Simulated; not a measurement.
The radon ion Rn2+, 84 electrons, occupied as [Xe] 4f14 5d9 6s2 6p4 6d1 (not the ground configuration).

All-electron calculation, Dirac Kohn-Sham, PBE, spin-unpolarised, spherical densities, point nucleus; open shells fill j = l - 1/2 first. Program: a radial shooting solver on a logarithmic mesh with Libxc functionals.

Energy parts (hartree):
| part | energy |
|---|---|
| total | -23618.2000 |
| kinetic | 28039.2449 |
| electron-nucleus | -60140.3570 |
| Hartree | 8906.1515 |
| exchange-correlation | -423.2395 |

Orbitals (lengths in bohr, moments of r in powers of bohr; r(max) is where P^2 peaks):
orbital  occ.  eigenvalue (hartree)       <r^4>    r(max)  small-component weight
1s1/2       2             -3619.267   2.778e-07  0.009112                1.09e-01
2s1/2       2             -659.2820  0.00003899   0.05362                2.54e-02
2p1/2       2             -634.1743  0.00002274   0.03889                2.55e-02
2p3/2       4             -533.0508  0.00003892   0.04708                2.21e-02
3s1/2       2             -162.4771    0.001397    0.1510                8.62e-03
3p1/2       2             -151.1291    0.001201    0.1403                8.56e-03
3p3/2       4             -128.2552    0.001780    0.1568                7.57e-03
3d3/2       4             -109.9140    0.001149    0.1212                7.46e-03
3d5/2       6             -105.1273    0.001290    0.1257                7.20e-03
4s1/2       2             -39.55101     0.02961    0.3379                3.03e-03
4p1/2       2             -34.55599     0.03079    0.3347                2.93e-03
4p3/2       4             -28.80541     0.04449    0.3674                2.55e-03
4d3/2       4             -20.74559     0.04921    0.3569                2.34e-03
4d5/2       6             -19.67456     0.05472    0.3666                2.25e-03
4f5/2       6              -9.15406     0.06973    0.3186                1.90e-03
4f7/2       8              -8.89504     0.07363    0.3230                1.86e-03
5s1/2       2              -8.43114      0.6141    0.7199                8.89e-04
5p1/2       2              -6.61703      0.7791    0.7479                8.01e-04
5p3/2       4              -5.40136       1.148    0.8208                6.79e-04
5d3/2       4              -2.78740       2.358    0.9145                4.99e-04
5d5/2       5              -2.61827       2.668    0.9403                4.72e-04
6s1/2       2              -1.63712       17.20     1.601                1.96e-04
6p1/2       2              -1.16174       29.63     1.782                1.51e-04
6p3/2       2              -0.98023       45.29     1.980                1.22e-04
6d3/2       1              -0.45520       217.9     2.738                5.79e-05
6d5/2       0              -0.44040       243.8     2.825                5.48e-05

The highest occupied level is 6d3/2 at -12.387 eV. The density falls to 0.001 e/bohr^3 at r = 4.33 bohr. Summed over all electrons, <r^2> = 62.95 bohr^2, which gives a Langevin (diamagnetic) susceptibility term of -49.9 x 10^-6 cm^3/mol.

Cost: the calculation behind this took 0.2 s of wall time on one thread (processor not recorded).
